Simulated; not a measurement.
Reaction (formal exchange of groups at a C–C bond): `C[CH](C)[Sn][F]` + `C[O][ZnH]` → `C[O][Zn][CH3]` + `C[CH2][Sn][F]`

Isolated molecules relaxed with PBE0-D4/def2-TZVP; ΔE leaves out vibrations. CCSD(T)/CBS adds triple-zeta CCSD(T) − MP2 to the extrapolated MP2 energy (def2 sets, frozen cores). Functionals use def2-TZVPP. B3LYP here is the variant with VWN-RPA as its local correlation; programs differ in this. Elements past krypton have def2 core potentials. For Sn outer-core shells are correlated without core-valence functions, which leaves a few kJ/mol of doubt a bond. Scalar relativity is left out up to krypton. Each species was taken in one conformer, which may not be the lowest.

Task: Is it downhill or uphill in electronic energy at CCSD(T)/CBS, and by how much? (An estimate is asked.)

Result: The calculation gave: Downhill: ΔE = -7.7 kcal/mol.

Task: What do these levels give: B97M-V, PBE0-D4, B3LYP-D4, r2SCANh-D4, r2SCAN, SCS-MP2/def2-QZVPP? (An estimate is asked.)

Result: The calculation gave: B97M-V -5.8, PBE0-D4 -7.2, B3LYP-D4 -7.1, r2SCANh-D4 -7.5, r2SCAN -7.9, SCS-MP2/def2-QZVPP -7.7 kcal/mol.

Largest T1 diagnostic among the species: 0.017.

The D4 term adds +2.1 kcal/mol with B3LYP and +1.1 kcal/mol with PBE0; it sums over pairs of atoms, weighted by their polarisabilities, and B3LYP, whose exchange is more repulsive, gets the larger term. At CCSD(T), def2-SVP lies +2.9 kcal/mol from the extrapolated value and def2-TZVPP +0.8 kcal/mol.

Wall times of runs on species here (7 to 12 atoms): PBE0-D4/def2-TZVPP single point (4 runs), 2 to 9 s each on 2 to 4 threads; CCSD(T)/def2-SVP single point (2 runs), 4.5 to 12 s each on 4 threads; MP2/def2-QZVPP single point (2 runs), 15 to 32 s each on 4 threads; CCSD(T)/def2-TZVPP single point (2 runs), 1.9 to 6.8 min each on 4 threads. They ran on various AMD EPYC and Arm Neoverse processors. The hosts were shared with other jobs. The program was a development build.
